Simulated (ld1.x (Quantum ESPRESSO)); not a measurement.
# Yb TM semilocal: all-electron and pseudo phase curves

Yb (Z = 70), norm-conserving Troullier–Martins (semilocal form), made with ld1.x (Quantum ESPRESSO) 7.5 (PW91, scalar-relativistic). Core [Kr] 4d10, reference 4f14 5s2 5p6 5d0 6s2 6p0. Waves: 5s (bound): rc 1.50 bohr; 5p (bound): rc 1.55 bohr; 5d (bound, empty): rc 3.10 bohr; 4f (bound): rc 0.60 bohr. Local part: the f channel. Core correction: a·sin(br)/r model core inside 0.35 bohr.

Occupied shells without a wave of their own: 6s. They enter only through the test configuration that unscreens the potential, and ld1.x also counts them in the model core charge.

The phase is arctan(r·u′/u) with u = r·R(r), unwrapped; energies in Ry, scanned from -6 to 5 Ry. A pole is an energy at which the radial function vanishes at the test radius. The pseudo phase is shifted by a multiple of π to meet the all-electron one at the reference energy, and phase errors are pseudo minus all-electron; the curves can meet again beyond the range given. Levels narrower than the energy grid can be missing from the lists of poles.

```json
{"channel": "s", "radius (bohr)": "3.35", "reference energy (Ry)": "-4.04", "poles, all-electron": "-4.03, 1.10", "poles, pseudo": "-4.03, 0.99", "unbroken range about the reference energy with phases within 0.05 rad": "below -0.5", "phase error 1 Ry above the reference energy (rad)": "-0.000"}
{"channel": "p", "radius (bohr)": "3.35", "reference energy (Ry)": "-2.02", "poles, all-electron": "-1.98, 2.18", "poles, pseudo": "-1.98, 2.14", "unbroken range about the reference energy with phases within 0.05 rad": "below 4.0", "phase error 1 Ry above the reference energy (rad)": "-0.000"}
{"channel": "d", "radius (bohr)": "3.35", "reference energy (Ry)": "-0.05", "poles, all-electron": "0.44, 4.18", "poles, pseudo": "0.45, 4.37", "unbroken range about the reference energy with phases within 0.05 rad": "below 1.4", "phase error 1 Ry above the reference energy (rad)": "+0.013"}
{"channel": "f", "radius (bohr)": "3.35", "reference energy (Ry)": "-0.23", "poles, all-electron": "-0.21, 2.78", "poles, pseudo": "-0.21, 2.78", "unbroken range about the reference energy with phases within 0.05 rad": "not even at the reference energy", "phase error 1 Ry above the reference energy (rad)": "+0.000"}
```

A Bessel basis up to 400 Ry misses an occupied level by 0.29 Ry, so cutoffs and ghosts were not judged. ld1.x takes every shell without a wave as core, so the model core holds the 6s electrons as well and exchange and correlation see them twice. This cancels in the reference configuration, but the file is broken for other ones, and its errors say nothing about a proper core correction.

Phases in the s channel:

```tsv
E (Ry)	all-electron	pseudo
-6.00	1.441	1.441
-5.74	1.438	1.438
-5.48	1.434	1.434
-5.22	1.430	1.430
-4.96	1.426	1.426
-4.70	1.420	1.420
-4.44	1.414	1.414
-4.18	1.400	1.400
-3.92	-1.723	-1.723
-3.66	-1.738	-1.738
-3.40	-1.748	-1.748
-3.14	-1.758	-1.758
-2.88	-1.769	-1.769
-2.62	-1.782	-1.782
-2.36	-1.798	-1.798
-2.10	-1.817	-1.818
-1.84	-1.842	-1.843
-1.58	-1.876	-1.877
-1.32	-1.925	-1.927
-1.06	-2.002	-2.006
-0.80	-2.141	-2.152
-0.54	-2.453	-2.493
-0.28	-3.244	-3.356
-0.02	-4.072	-4.143
0.24	-4.407	-4.444
0.50	-4.556	-4.582
0.76	-4.640	-4.662
1.02	-4.697	-4.718
1.28	-4.741	-4.763
1.54	-4.779	-4.804
1.80	-4.816	-4.846
2.06	-4.855	-4.896
2.32	-4.901	-4.962
2.58	-4.962	-5.065
2.84	-5.054	-5.262
3.10	-5.220	-5.761
3.36	-5.596	-6.754
3.62	-6.447	-7.316
3.88	-7.159	-7.531
4.14	-7.447	-7.638
4.40	-7.582	-7.701
4.66	-7.659	-7.744
4.92	-7.709	-7.776
```

Time and hardware: the run behind this took 4.8 s of wall time on one thread (processor not recorded).
